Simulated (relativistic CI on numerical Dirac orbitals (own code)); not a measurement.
Inner-shell lines of Fr67+

Calculated at this level of theory: Dirac-Coulomb-Breit CI, KLI orbitals optimised for each configuration, QED by a radiative potential, unscaled Slater integrals (own radial code, finite nucleus).

CI space (outside the closed core 1s2 2s2 3s2 3p6): 2p6 3d2, 2p5 3d3, 2p5 3d2 4s, 2p5 3d2 4d. Levels of other configurations are missing.

The table holds the strongest lines. The upper levels have an inner-shell vacancy. Auger decay, open to those above the ionisation limit, is not computed, and radiative decays to configurations outside the model are missing too. Absolute energies can be off by a few tenths of a per cent, so close lines can change order. LS names give the leading component, which can be well under half, for lower levels too. Brackets number the levels in order of energy.

```
 E (eV)                   Upper             Lower   A (s⁻¹)  gA (s⁻¹)
12491.9      2p5 3d3 3G°_5 [71]  2p6 3d2 3F_4 [7]  1.03e+15  1.13e+16
12506.0      2p5 3d3 3F°_4 [49]  2p6 3d2 3F_3 [3]  1.43e+15  1.29e+16
12516.0      2p5 3d3 1H°_5 [58]  2p6 3d2 1G_4 [5]  1.85e+15  2.04e+16
12518.3      2p5 3d3 3P°_2 [76]  2p6 3d2 1D_2 [8]  2.18e+15  1.09e+16
12524.5      2p5 3d3 3F°_2 [30]  2p6 3d2 3F_2 [1]  2.16e+15  1.08e+16
12524.9      2p5 3d3 3D°_1 [31]  2p6 3d2 3F_2 [1]  4.43e+15  1.33e+16
12526.7      2p5 3d3 3D°_3 [78]  2p6 3d2 1D_2 [8]  1.90e+15  1.33e+16
12526.8      2p5 3d3 3G°_3 [32]  2p6 3d2 3F_2 [1]  4.10e+15  2.87e+16
12529.7      2p5 3d3 3F°_2 [33]  2p6 3d2 3F_2 [1]  2.54e+15  1.27e+16
12530.1      2p5 3d3 3D°_1 [35]  2p6 3d2 3P_0 [2]  4.45e+15  1.34e+16
12530.8      2p5 3d3 3F°_4 [77]  2p6 3d2 3F_4 [7]  4.63e+15  4.16e+16
12531.5      2p5 3d3 1D°_2 [57]  2p6 3d2 3F_3 [3]  2.01e+15  1.01e+16
12531.8      2p5 3d3 1G°_4 [64]  2p6 3d2 1G_4 [5]  5.01e+15  4.51e+16
12537.2      2p5 3d3 3D°_2 [65]  2p6 3d2 3P_2 [4]  2.60e+15  1.30e+16
12537.5      2p5 3d3 3D°_2 [59]  2p6 3d2 3F_3 [3]  2.58e+15  1.29e+16
12538.7      2p5 3d3 3P°_1 [68]  2p6 3d2 3P_1 [6]  3.66e+15  1.10e+16
12539.8      2p5 3d3 1F°_3 [67]  2p6 3d2 1G_4 [5]  4.74e+15  3.32e+16
12540.8      2p5 3d3 3F°_3 [60]  2p6 3d2 3F_3 [3]  2.86e+15  2.00e+16
12546.3      2p5 3d3 3D°_3 [79]  2p6 3d2 3F_4 [7]  4.89e+15  3.42e+16
15247.2      2p5 3d3 3F°_2 [82]  2p6 3d2 3F_2 [1]  2.30e+15  1.15e+16
15252.3     2p5 3d3 3H°_4 [128]  2p6 3d2 3F_4 [7]  1.31e+15  1.18e+16
15259.2     2p5 3d3 1G°_4 [101]  2p6 3d2 1G_4 [5]  3.55e+15  3.19e+16
15261.5     2p5 3d3 3F°_3 [100]  2p6 3d2 3P_2 [4]  2.26e+15  1.58e+16
15265.4     2p5 3d3 3S°_1 [103]  2p6 3d2 3P_2 [4]  3.39e+15  1.02e+16
15267.5      2p5 3d3 3D°_2 [98]  2p6 3d2 3F_3 [3]  3.38e+15  1.69e+16
15269.0     2p5 3d3 3F°_2 [144]  2p6 3d2 1D_2 [8]  1.99e+15  9.94e+15
15269.9     2p5 3d3 3G°_5 [139]  2p6 3d2 3F_4 [7]  2.83e+15  3.11e+16
15270.0     2p5 3d3 3G°_4 [140]  2p6 3d2 3F_4 [7]  1.69e+15  1.52e+16
15270.3     2p5 3d3 3D°_3 [141]  2p6 3d2 3F_4 [7]  2.22e+15  1.55e+16
15270.7      2p5 3d3 3D°_1 [83]  2p6 3d2 3F_2 [1]  3.83e+15  1.15e+16
15272.8     2p5 3d3 3D°_3 [145]  2p6 3d2 1D_2 [8]  2.25e+15  1.57e+16
15274.9     2p5 3d3 3F°_3 [100]  2p6 3d2 3F_3 [3]  1.38e+15  9.63e+15
15278.8     2p5 3d3 3D°_3 [105]  2p6 3d2 1G_4 [5]  2.38e+15  1.67e+16
16024.3  2p5 3d2 4d 3G°_3 [211]  2p6 3d2 3F_2 [1]  1.52e+15  1.06e+16
16039.2  2p5 3d2 4d 1H°_5 [334]  2p6 3d2 1G_4 [5]  8.87e+14  9.76e+15
```

Run time: the run behind this took 0.98 s of wall time on one thread (processor not recorded).
